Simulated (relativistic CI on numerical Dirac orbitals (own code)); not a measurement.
# Electric-dipole lines of Ra27+

Calculated at this level of theory: Dirac-Coulomb-Breit CI, separate exchange-only KLI orbitals for each configuration, model QED (radiative potential, 1s self-energy scaled to tabulated hydrogen-like ionisation energies), unscaled Slater integrals (own radial code, finite nucleus).

CI space (outside the closed core [Kr]): 4d¹⁰4f¹⁴5s, 4d¹⁰4f¹⁴5p, 4d¹⁰4f¹³5s², 4d¹⁰4f¹⁴5d, 4d¹⁰4f¹³5s5p, 4d¹⁰4f¹⁴5f, 4d¹⁰4f¹⁴5g, 4d¹⁰4f¹³5s5d, 4d¹⁰4f¹⁴6s, 4d¹⁰4f¹⁴6p, 4d⁹4f¹⁴5s², 4d¹⁰4f¹³5s5f, 4d¹⁰4f¹³5s6s, 4d¹⁰4f¹⁴6d, 4d¹⁰4f¹³5s6p, 4d⁹4f¹⁴5s5p, 4d¹⁰4f¹⁴6f, 4d¹⁰4f¹⁴7s. Double excitations out of closed p, d and f shells are left out; levels of such configurations are missing from the list, as are those of other unlisted configurations, and high levels can miss mixing partners.

```csv
λ vac (Å),Lower,Upper,A (s⁻¹),E lower (eV),E upper (eV)
34.997,4d¹⁰4f¹³5s² ²F°5/2 [4],4d⁹4f¹⁴5s² ²D3/2 [136],3.82e+12,111.227,465.495
35.048,4d¹⁰4f¹³5s5p ²G7/2 [11],4d⁹4f¹⁴5s5p ⁴F°5/2 [169],3.15e+12,168.151,521.902
37.787,4d¹⁰4f¹³5s5p ²G7/2 [7],4d⁹4f¹⁴5s5p ²F°5/2 [143],2.52e+12,159.271,487.383
37.808,4d¹⁰4f¹³5s² ²F°7/2 [3],4d⁹4f¹⁴5s² ²D5/2 [77],2.85e+12,102.838,430.769
37.820,4d¹⁰4f¹³5s5p ⁴D7/2 [6],4d⁹4f¹⁴5s5p ⁴P°5/2 [139],2.89e+12,154.827,482.655
37.827,4d¹⁰4f¹³5s5p ⁴G9/2 [8],4d⁹4f¹⁴5s5p ⁴F°7/2 [142],2.56e+12,159.515,487.278
37.849,4d¹⁰4f¹³5s5p ⁴G11/2 [15],4d⁹4f¹⁴5s5p ⁴F°9/2 [175],2.39e+12,208.366,535.946
80.318,4d¹⁰4f¹³5s5p ⁴D7/2 [6],4d¹⁰4f¹³5s5d ⁴F°7/2 [35],4.01e+11,154.827,309.193
80.757,4d¹⁰4f¹³5s5p ⁴D7/2 [6],4d¹⁰4f¹³5s5d ²H°9/2 [33],3.24e+11,154.827,308.355
81.251,4d¹⁰4f¹³5s5p ⁴G5/2 [10],4d¹⁰4f¹³5s5d ⁴H°7/2 [40],4.67e+11,163.475,316.069
81.590,4d¹⁰4f¹³5s5p ²G7/2 [7],4d¹⁰4f¹³5s5d ⁴F°9/2 [38],2.58e+11,159.271,311.231
81.721,4d¹⁰4f¹³5s5p ⁴G9/2 [8],4d¹⁰4f¹³5s5d ⁴F°9/2 [38],2.65e+11,159.515,311.231
82.653,4d¹⁰4f¹³5s5p ²G7/2 [11],4d¹⁰4f¹³5s5d ²H°9/2 [46],5.12e+11,168.151,318.156
82.683,4d¹⁰4f¹³5s5p ⁴G9/2 [8],4d¹⁰4f¹³5s5d ⁴H°11/2 [36],5.62e+11,159.515,309.466
84.035,4d¹⁰4f¹⁴5p ²P°1/2 [2],4d¹⁰4f¹⁴5d ²D3/2 [14],5.56e+11,59.997,207.535
99.006,4d¹⁰4f¹³5s5d ²H°9/2 [33],4d¹⁰4f¹³5s5f ²I11/2 [82],4.83e+11,308.355,433.584
99.873,4d¹⁰4f¹³5s5d ⁴H°11/2 [36],4d¹⁰4f¹³5s5f ⁴I13/2 [83],4.79e+11,309.466,433.608
100.45,4d¹⁰4f¹⁴5d ²D3/2 [14],4d¹⁰4f¹⁴5f ²F°5/2 [67],4.39e+11,207.535,330.965
103.54,4d¹⁰4f¹³5s² ²F°7/2 [3],4d¹⁰4f¹³5s5p ²F7/2 [28],4.32e+11,102.838,222.584
103.58,4d¹⁰4f¹³5s² ²F°5/2 [4],4d¹⁰4f¹³5s5p ²F5/2 [31],4.35e+11,111.227,230.930
105.25,4d¹⁰4f¹³5s² ²F°5/2 [4],4d¹⁰4f¹³5s5p ²G7/2 [30],3.99e+11,111.227,229.030
105.32,4d¹⁰4f¹³5s5d ⁴H°13/2 [43],4d¹⁰4f¹³5s5f ⁴I15/2 [86],4.64e+11,317.084,434.807
105.34,4d¹⁰4f¹³5s² ²F°7/2 [3],4d¹⁰4f¹³5s5p ²G9/2 [27],3.83e+11,102.838,220.542
105.35,4d¹⁰4f¹³5s² ²F°7/2 [3],4d¹⁰4f¹³5s5p ²D5/2 [26],2.94e+11,102.838,220.526
106.32,4d¹⁰4f¹³5s² ²F°5/2 [4],4d¹⁰4f¹³5s5p ²D3/2 [29],3.75e+11,111.227,227.836
109.30,4d¹⁰4f¹⁴5s ²S1/2 [1],4d¹⁰4f¹⁴5p ²P°3/2 [5],2.39e+11,0.000,113.438
113.87,4d¹⁰4f¹³5s5p ²G9/2 [23],4d¹⁰4f¹³5s5d ²H°11/2 [62],2.67e+11,217.918,326.802
113.94,4d¹⁰4f¹³5s5p ⁴F9/2 [19],4d¹⁰4f¹³5s5d ⁴G°11/2 [51],2.35e+11,211.023,319.834
114.04,4d¹⁰4f¹³5s5p ⁴G11/2 [15],4d¹⁰4f¹³5s5d ⁴H°13/2 [43],3.03e+11,208.366,317.084
119.74,4d¹⁰4f¹⁴5p ²P°3/2 [5],4d¹⁰4f¹⁴5d ²D5/2 [21],2.21e+11,113.438,216.981
```

Terms are leading LS components. Brackets give the number of a level in order of energy, since labels repeat. The list gives strong lines, with weight on those to low levels, without lines whose two gauges differ by over a factor of 2.5. Levels whose partners in the same complex of configurations lie outside the list can be far off, and so can their lines. Rates are taken at the computed energies, electric ones in the length gauge.

At this charge energies of transitions that change n are usually good to better than 1 %, and those within a shell (Δn = 0) to a few per cent.

LS names give the leading component of a level, which can be under half, so a name can repeat, a term be missing and a line seem to break the LS rules.

Timing: the run behind this took 1.5 s of wall time on one thread of AMD EPYC 7B13 (Zen 3). The host was shared with other jobs, which can slow a run.
